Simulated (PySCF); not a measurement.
Order these species by their calculated properties.

All species are isolated and taken at one optimised geometry, non-relativistic unless stated. Electronic properties by PySCF.

Dipoles, sizes and rotational constants follow the conformer. The torsions of the flexible species, by atom-mapped SMILES:
- `[CH3:1][S:2](=[O:3])(=[O:4])[O:5][CH2:6][F:7]`: C1–S2–O5–C6 86°, S2–O5–C6–F7 -78°
- `[CH:1]#[C:2][CH2:3][Si:4]([PH2:5])([PH2:6])[Cl:7]`: C2–C3–Si4–P5 -160°, H–P5–Si4–C3 -176°, H–P5–Si4–C3 91°, H–P6–Si4–C3 39°, H–P6–Si4–C3 -53°
- `[CH3:1][CH2:2][CH2:3][C:4](=[O:5])[Cl:6]`: C1–C2–C3–C4 180°, C2–C3–C4–O5 0°
- `[Cl:1][CH2:2][CH:3]1[CH2:4][O:5][CH2:6]1`: Cl1–C2–C3–C4 -170°
- `[CH3:1][CH2:2][N:3]=[C:4]=[O:5]`: C1–C2–N3–C4 -27°
- `[CH3:1][c:2]1[cH:3][c:4]([OH:5])[cH:6][cH:7][n:8]1`: H–O5–C4–C3 180°
- `[NH2:1][c:2]1[cH:3][cH:4][c:5]([OH:6])[cH:7][cH:8]1`: H–N1–C2–C3 -160°, H–N1–C2–C3 -23°, H–O6–C5–C4 -179°
- `[F:1][C:2]([F:3])([Cl:4])[CH2:5][CH2:6][CH2:7][SiH3:8]`: F1–C2–C5–C6 -177°, C2–C5–C6–C7 177°, C5–C6–C7–Si8 180°
- `[O:1]=[CH:2][NH:3][C:4]1=[CH:5][CH2:6][CH:7]=[CH:8]1`: O1–C2–N3–C4 0°, C2–N3–C4–C5 180°
- `[CH3:1][O:2][C:3]1=[N:4][CH2:5]1`: C1–O2–C3–N4 0°

The conformers of `Cl[C@@H]1CCOC1` aren't listed.

(1) Rank by electronic spatial extent ⟨r²⟩ about the centre of nuclear charge, lowest first (PBE0/def2-SVPD at GFN2-xTB geometries).
A. `O=S(OCF)(C)=O`
B. `CCCC(=O)Cl`
C. `CCN=C=O`
D. `C#CC[Si](P)(Cl)P`
E. `ClCC1COC1`

(2) Rank by lowest triplet excitation (Tamm–Dancoff), highest first (TDA PBE0/def2-SVPD at GFN2-xTB geometries).
A. `CCCC(=O)Cl`
B. `O=S(OCF)(C)=O`
C. `CCN=C=O`
D. `Cc1cc(O)ccn1`
E. `NC1=CC=C(O)C=C1`
F. `C#CC[Si](P)(P)Cl`

(3) Rank by static isotropic polarisability, highest first (PBE0/def2-SVPD at GFN2-xTB geometries).
A. `Oc1cc(ncc1)C`
B. `CCN=C=O`
C. `CCCC(=O)Cl`
D. `FC(F)(Cl)CCC[SiH3]`
E. `C(C#C)[Si](P)(P)Cl`
F. `O=S(C)(OCF)=O`
G. `Cl[C@@H]1CCOC1`

(4) Give the two extremes of that set as polarisability volumes in Å³.

(5) Rank by HOMO energy, highest first (PBE0/def2-SVPD at GFN2-xTB geometries).
A. `CS(=O)(=O)OCF`
B. `Cl[C@@H]1CCOC1`
C. `O=CNC1=CCC=C1`
D. `C#CC[Si](P)(P)Cl`
E. `FC(F)(Cl)CCC[SiH3]`
F. `Cc1cc(O)ccn1`

(6) Give the two extremes of that set in hartree.

(7) Rank by smallest rotational constant, lowest first (GFN2-xTB).
A. `COC1=NC1`
B. `FC(F)(Cl)CCC[SiH3]`
C. `P[Si](Cl)(P)CC#C`
D. `ClCC1COC1`

(8) Give the two extremes of that set in cm⁻¹.

(9) Rank by HOMO–LUMO gap, highest first (PBE0/def2-SVPD at GFN2-xTB geometries).
A. `CCCC(=O)Cl`
B. `NC1=CC=C(O)C=C1`
C. `ClCC1COC1`
D. `FC(F)(Cl)CCC[SiH3]`

(10) By how much do the two ends of that ranking differ?

## Answers

(1) C (485 bohr²), A (797 bohr²), E (839 bohr²), B (989 bohr²), D (1723 bohr²).

(2) B (7.98 eV), C (6.07 eV), F (5.12 eV), A (4.68 eV), D (4.22 eV), E (3.41 eV).

(3) E (128.0 au), D (92.3 au), A (79.9 au), C (66.9 au), G (63.2 au), F (55.9 au), B (46.3 au).

(4) `CCN=C=O`: 6.86 Å³; `C#CC[Si](P)(P)Cl`: 18.97 Å³.

(5) C (-6.21 eV), F (-7.29 eV), D (-7.52 eV), B (-7.79 eV), E (-8.85 eV), A (-9.47 eV).

(6) `CS(=O)(=O)OCF`: -0.348 Eh; `O=CNC1=CCC=C1`: -0.228 Eh.

(7) B (0.509 GHz), C (0.796 GHz), D (1.359 GHz), A (3.163 GHz).

(8) `FC(F)(Cl)CCC[SiH3]`: 0.0170 cm⁻¹; `COC1=NC1`: 0.1055 cm⁻¹.

(9) D (8.93 eV), C (7.80 eV), A (7.50 eV), B (5.30 eV).

(10) By 3.63 eV, between `FC(F)(Cl)CCC[SiH3]` and `Nc1ccc(O)cc1`.

Time and hardware: 11 timed runs behind this (inputs of 10 to 17 atoms) needed 12 s to 2.1 min of wall time each (median 27 s), on one thread of various Arm Neoverse and Intel Xeon processors (where recorded). Some hosts were shared with other jobs.
